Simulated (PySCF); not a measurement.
# Finite-field polarisability of Sb⁺ (antimony, charge +1)

[Kr] 4d10 5s2 5p2, high-spin 3P determinant. Computed with PySCF 2.14 in aug-cc-pVTZ-PP with one added diffuse shell each of d, f type with ECP28MDF (6s5p5d3f, 67 functions), with a scalar-relativistic core potential. Frozen: 4s2 4p6 4d10. Energy changes in a uniform field (μhartree):

```
axis  F (au)        HF       MP2      CCSD   CCSD(T)
   x  0.0029  -102.130  -101.057  -100.882  -100.894
   x  0.0058  -408.603  -404.314  -403.611  -403.660
   y  0.0027   -96.821   -95.994   -95.897   -95.929
   y  0.0054  -387.463  -384.157  -383.764  -383.895
```

By symmetry the remaining axis equals y.

(1) Derive α along x at CCSD(T) from the two fields.

(2) And the mean polarisability at each level?

Answers

(1) With ΔE = −αF²/2 − γF⁴/24, α = −(16 ΔE(F) − ΔE(2F))/(6F²) = 23.99 bohr³.

(2) The components xx, yy, zz at CCSD(T) are 23.99, 26.31, 26.31, the third axis being equal by symmetry to one of the two computed. Means: HF 25.80, MP2 25.56, CCSD 25.53, CCSD(T) 25.54 bohr³.
